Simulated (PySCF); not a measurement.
Species: C5F2NO (doublet state).
Cartesian coordinates in Å at the GFN2-xTB level; atoms count from 1:
```
atom  x, y, z in Å
N1     2.5066   -1.4046   -0.1890
C2     1.7955   -0.5152   -0.0709
C3     0.9199    0.5883    0.0634
F4     1.4763    1.7999    0.1135
C5    -0.4087    0.4248    0.1982
O6    -1.4134    1.3766    0.2655
C7    -2.2393    0.3490   -0.1857
C8    -1.3753   -0.6695    0.0363
F9    -1.2481   -1.9433   -0.2564
```

Identity: `N#C/C(F)=C1/O[C]=C1F` [radical].

Level of theory: PySCF 2.14.0, UKS B3LYP, pcH-1 on C F N O, non-relativistic, mean-field spin-orbit, GIAO. One conformer (not necessarily the lowest) at the GFN2-xTB geometry, without solvent, vibrations or thermal averaging. A GFN2-xTB geometry isn't a minimum of the functional, and hyperfine couplings can be far from their values at a DFT geometry. The SCF solution wasn't tested for stability.

Principal values of hyperfine tensors in MHz (contact and dipolar terms together), for some of the nuclei:

```json
{"atom": "C7", "isotope": "13C", "A1": "441.68", "A2": "455.26", "A3": "640.35"}
{"atom": "C5", "isotope": "13C", "A1": "56.94", "A2": "65.82", "A3": "79.21"}
{"atom": "O6", "isotope": "17O", "A1": "-83.35", "A2": "-56.88", "A3": "-54.75"}
{"atom": "C3", "isotope": "13C", "A1": "31.16", "A2": "32.10", "A3": "56.83"}
{"atom": "C8", "isotope": "13C", "A1": "-9.76", "A2": "5.40", "A3": "52.40"}
{"atom": "F4", "isotope": "19F", "A1": "-20.01", "A2": "-13.34", "A3": "81.15"}
{"atom": "F9", "isotope": "19F", "A1": "-45.41", "A2": "-7.69", "A3": "83.99"}
{"atom": "N1", "isotope": "14N", "A1": "-0.76", "A2": "-0.49", "A3": "3.23"}
```

(1) Give the isotropic coupling of each nucleus in MHz and in mT (g = 2.0026), and the anisotropic part.

(2) What spin density at the nucleus of N1 lies behind its contact coupling (g_N = 0.40376)?

(3) C2 (13C, g_N = 1.40482) isn't in the table. Its spin density at the nucleus is -0.004532 bohr⁻³. What is its contact coupling?

(4) Which nucleus of the table has the largest anisotropic coupling, and what is its form?

(5) In a single crystal, with the field along each principal axis of the tensor of O6 in turn, what first-order splitting does this nucleus give (isotropic g, quadrupole terms neglected)?

## Answers

(1) a_iso is a third of the trace, T = A − a_iso, and a(mT) = a(MHz)/(g × 13.996).

```tsv
atom	a_iso (MHz)	a_iso (mT)	T1	T2	T3
C7	512.43	18.282	-70.75	-57.17	127.92
C5	67.32	2.402	-10.38	-1.50	11.88
O6	-64.99	-2.319	-18.36	8.11	10.24
C3	40.03	1.428	-8.87	-7.93	16.80
C8	16.01	0.571	-25.78	-10.62	36.39
F4	15.93	0.568	-35.94	-29.27	65.22
F9	10.30	0.367	-55.70	-17.99	73.69
N1	0.66	0.024	-1.42	-1.15	2.57
```

(2) a_FC = 800.24 MHz bohr³ × g_N × ρ(0)/(2S). With a_FC = 0.66 MHz and 2S = 1, ρ(0) = 0.002041 bohr⁻³.

(3) By the same relation, a_FC = -5.09 MHz. Its full tensor has the principal values -7.34, -5.14, -2.80 MHz.

(4) C7: -70.8, -57.2, 127.9 MHz, rhombic: the two smaller values differ by 11 % of the largest.

(5) 6 lines (I = 5/2), spaced by |A_i|/(g × 13.996): 2.97, 2.03, 1.95 mT along the axes of A1, A2 and A3.

The PySCF run behind this (9 atoms in its input) took 50 s on one thread of Arm Neoverse V1, with a peak memory of 0.78 GiB. The host was shared, so the time is rough.
